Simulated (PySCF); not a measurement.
**Substituent chemical shifts**

Parent skeleton `[F:1][CH:2]=[C:3]([F:4])[CH2:5][SiH3:6]`; one hydrogen on atom 5 is replaced by X. Hydrogens on one atom are averaged.

Theoretical values (PySCF 2.14): GIAO PBE0/pcSseg-1 shieldings, geometry: GFN2-xTB. A single conformation, averaged over atoms made equivalent by symmetry, fast rotation or ring inversion, no solvent model, non-relativistic Hamiltonian.

References, each an isolated molecule treated in the same way: $^{19}$F against CFCl3; TMS for $^{13}$C, $^{29}$Si, $^{1}$H.

Parent (X = H): F1 -187.6, C2 147.5, C3 165.4, F4 -160.5, C5 12.1, Si6 -70.4, H(C2) 7.47, H(C5) 2.10, H(Si6) 4.04 ppm. Effects are Δδ = δ(X) − δ(H), positive for deshielding.

Problem. Give Δδ (ppm) for X = nPr, tBu, CH2CN, vinyl, CN, OSiH3, OiPr, OCHO, CH2F.

Solution. 
```tsv
X	SMILES	F1	C2	C3	F4	C5	Si6	H(C2)	H(C5)	H(Si6)
nPr	CCC[C@@H]([SiH3])/C(F)=C/F	+18.9	-6.8	-6.2	+8.6	+16.8	+9.0	-1.11	-0.68	-0.05
tBu	CC(C)(C)[C@H]([SiH3])/C(F)=C/F	+22.3	-5.0	-4.5	+19.7	+26.9	-3.3	-1.05	-0.79	+0.03
CH2CN	N#CC[C@@H]([SiH3])/C(F)=C\F	+6.0	+0.7	+0.6	-16.7	+11.0	+5.9	+0.03	+0.75	+0.15
vinyl	C=C[C@@H]([SiH3])/C(F)=C\F	-0.3	-0.4	+0.3	-13.8	+22.5	+12.5	-0.01	+1.52	-0.02
CN	N#C[C@H]([SiH3])/C(F)=C\F	+7.8	+2.2	-5.3	-7.5	+0.9	+11.4	+0.11	+1.36	+0.22
OSiH3	F/C=C(/F)[C@H]([SiH3])O[SiH3]	+2.7	+3.3	-1.8	-8.8	+54.3	+5.5	+0.11	+2.23	+0.04
OiPr	CC(C)O[C@@H]([SiH3])/C(F)=C/F	+11.6	-4.0	-5.0	+11.8	+57.1	+10.1	-0.80	+1.54	-0.08
OCHO	O=CO[C@H]([SiH3])/C(F)=C/F	+8.5	-7.7	-8.5	+6.5	+52.4	+0.1	-1.12	+2.45	+0.45
CH2F	F/C=C(\F)[C@H]([SiH3])CF	+20.8	-5.7	-8.1	+12.0	+18.7	+6.1	-0.93	+0.02	+0.06
```

Problem. Which position responds most, and to which substituents?

Solution. C5: from +0.9 ppm with CN to +57.1 ppm with OiPr.

Unscaled 19F shifts against computed CFCl3 carry errors that often reach 10 to 50 ppm.

Cost: 10 timed runs behind this (PBE0/pcSseg-1 NMR shielding; inputs of 12 to 24 atoms) took 27 to 82 s of wall time each (median 51 s), on one thread of Arm Neoverse N1 or Arm Neoverse V2. The hosts were shared, so the times are rough.
